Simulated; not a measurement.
Task: All-electron atom: Bk in [Rn] 5f9 7s2 (the NIST ground configuration). Method: Dirac Kohn-Sham, Slater X-alpha with alpha = 0.985, spin-unpolarised, spherical densities, finite nucleus; open shells fill j = l - 1/2 first; Fermi nuclear charge, rms radius 5.82 fm (estimated from 0.836 A^(1/3) + 0.57 fm); computed with a radial shooting solver on a logarithmic mesh with Libxc functionals. Some entries of the table are withheld. Estimate them.

orbital,occ.,eigenvalue (hartree),<r> (bohr)
1s1/2,2,-4856.975,0.01259
2s1/2,2,-928.9135,0.05191
2p1/2,2,(1),0.04162
2p3/2,4,(2),0.05256
3s1/2,2,-239.3512,0.1353
3p1/2,2,-225.6017,0.1265
3p3/2,4,-182.2062,0.1461
3d3/2,4,-160.0919,0.1254
3d5/2,6,-151.5268,0.1311
4s1/2,2,-63.22974,0.2922
4p1/2,2,-56.81027,0.2891
4p3/2,4,-45.13061,0.3267
4d3/2,4,-34.82587,0.3207
4d5/2,6,-32.70487,0.3317
4f5/2,6,-19.08114,0.3153
4f7/2,8,-18.49777,0.3205
5s1/2,2,-14.46242,0.5972
5p1/2,2,-11.83344,0.6160
5p3/2,4,-8.87009,0.6957
5d3/2,4,(3),0.7643
5d5/2,6,(4),0.7918
6s1/2,2,-2.13021,1.314
6p1/2,2,-1.34670,1.462
6p3/2,4,-0.87583,1.726
5f5/2,6,-0.32122,1.152
5f7/2,3,-0.26151,1.192
7s1/2,2,-0.17811,3.726

Result: 
(1) 2p1/2 eigenvalue (hartree): -899.8878
(2) 2p3/2 eigenvalue (hartree): -714.6588
(3) 5d3/2 eigenvalue (hartree): -4.97503
(4) 5d5/2 eigenvalue (hartree): -4.52990

Time and hardware: the calculation behind this took 0.25 s of wall time on one thread (processor not recorded).
